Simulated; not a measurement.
Consider the substitution at a C–Se bond: `C[Se]B(C)F` + CH₃OH → dimethyl ether + `CB(F)[SeH]`.

Isolated molecules relaxed with PBE0-D4/def2-TZVP; ΔE leaves out vibrations. CCSD(T)/CBS is the MP2 limit (def2-TZVPP, def2-QZVPP) plus CCSD(T) − MP2 in def2-TZVPP, frozen cores. This one scheme is used for every species. DFT in def2-TZVPP. For Se outer-core shells are correlated without core-valence functions, which leaves a few kJ/mol of doubt a bond. Scalar relativity is left out up to krypton. One conformer a species, not always the lowest.

```json
{"level": "PBE0-D4", "ΔE (eV)": "0.33"}
{"level": "CCSD/def2-SVP", "ΔE (eV)": "0.11"}
{"level": "MP2/def2-TZVPP", "ΔE (eV)": "0.40"}
{"level": "SCS-MP2/def2-TZVPP", "ΔE (eV)": "0.35"}
```

**Question.** What does CCSD(T)/CBS give? (Best estimate.)

**Answer.** The program gave: +0.37 eV. The listed levels differ from it by -0.04, -0.26, 0.03, -0.02 eV.

Largest T1 diagnostic among the species: 0.011.

The D4 term adds +0.04 eV with B3LYP and +0.02 eV with PBE0; it sums over pairs of atoms, weighted by their polarisabilities, and B3LYP, whose exchange is more repulsive, gets the larger term. At CCSD(T), def2-SVP lies −0.25 eV from the extrapolated value and def2-TZVPP −0.03 eV.

B3LYP here is the variant with VWN-RPA as its local correlation; programs differ in this.

CCSD(T)/CBS has its own doubt, a few kJ/mol and more with outer-core shells, so smaller differences from it don't rank the levels.

Wall times of runs on species here (6 to 11 atoms): PBE0-D4/def2-TZVPP single point (4 runs), 1.1 to 6 s each on 2 to 4 threads; PBE0-D4/def2-TZVP relaxation (4 runs), 6 to 46 s each on 2 to 4 threads; CCSD(T)/def2-TZVPP single point (4 runs), 6.5 s to 8.1 min each on 2 to 4 threads; CCSD(T)/def2-QZVPP single point, 87 s on 2 threads. The processor was Arm Neoverse V1 (where recorded). Some hosts were shared with other jobs. The program was a development build.
